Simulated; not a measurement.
Reactions of `NCSP`.

Calculated with an electronic-structure code (gas phase, PBE0-D4/def2-TZVP geometries, no zero-point term in ΔE). CCSD(T)/CBS is the MP2 limit (def2-TZVPP, def2-QZVPP) plus CCSD(T) − MP2 in def2-TZVPP, frozen cores. This one scheme is used for every species. DFT in def2-TZVPP. def2 core potentials past Kr. For Ga, Ge, Sb, Se outer-core shells are correlated without core-valence functions, which leaves a few kJ/mol of doubt a bond. Scalar relativity is left out up to krypton. Each species was taken in one conformer, which may not be the lowest. Close contacts that the SMILES don't draw, and that count in the energies: Ga···S 2.53 Å in `S[PH][GaH2]`.

| reaction | r2SCAN-D4 (kcal/mol) |
| --- | --- |
| `NCSP` + CH₃NH₂ → `CNCN` + `PS` | 4.4 |
| `NCSP` + CH₃NH₂ → `CNP` + `NCS` | 14.0 |
| `NCSP` + `[CH3][GeH2][SH]` → `[PH2][GeH2][SH]` + `CSCN` | 5.6 |
| `NCSP` + `SC=[Se]` → `PSC=[Se]` + `NCS` | 6.3 |
| `NCSP` + `N#CO` → `N#COCN` + `PS` | 0.2 |
| `NCSP` + `C#C[SiH2][GaH2]` → `P[SiH2][GaH2]` + `C#CSCN` | 9.0 |
| `NCSP` + `S[PH][GaH2]` → `P[PH][GaH2]` + `NCSS` | 11.2 |
| `NCSP` + `[OH][SbH2]` → `P[O][SbH2]` + `NCS` | 11.4 |

Q: Give the CCSD(T)/CBS values in the same order. (Best estimate.)

A: Computed: 3.7, 12.0, 5.9, 4.7, 1.6, 11.6, 11.9, 8.7 kcal/mol.

Largest T1 diagnostic: 0.017, for `SC=[Se]`.

Wall times of runs on species here (4 to 12 atoms): PBE0-D4/def2-TZVPP single point (21 runs), 1.1 to 6 s each; PBE0-D4/def2-TZVP vibrational analysis (21 runs), 20 s to 4.3 min each. They ran on 2 to 4 threads of various AMD EPYC, Arm Neoverse and Intel Xeon processors (where recorded). Some hosts were shared, and the program was a development build.
